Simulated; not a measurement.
The gradient vanishes at this geometry of SiF3(OH).

```xyz
6

Si     0.0000     0.2960    -0.2078
F      1.2653     0.6596    -1.0668
F      0.0000     1.1943     1.0891
F     -1.2653     0.6596    -1.0668
O      0.0000    -1.2712     0.1648
H      0.0000    -1.5383     1.0878
```
Charge 0, spin multiplicity 1.

### Question
A frequency calculation with frozen-core MP2/def2-TZVP, restricted follows. What does it show?

### Answer
First-order saddle, 158i cm⁻¹. Vibrational wavenumbers (cm⁻¹): 158i, 262, 274, 370, 383, 392 (the lowest ones). The lowest imaginary mode moves mainly H6. Stepping along it and relaxing lowers the energy by 0.32 kcal/mol: the bonds are kept, in a shape that is tetrahedral (that point against this one: another conformation, F–Si–O–H torsions 60/180° against 0/121°), and the point group is then Cs (minimum).
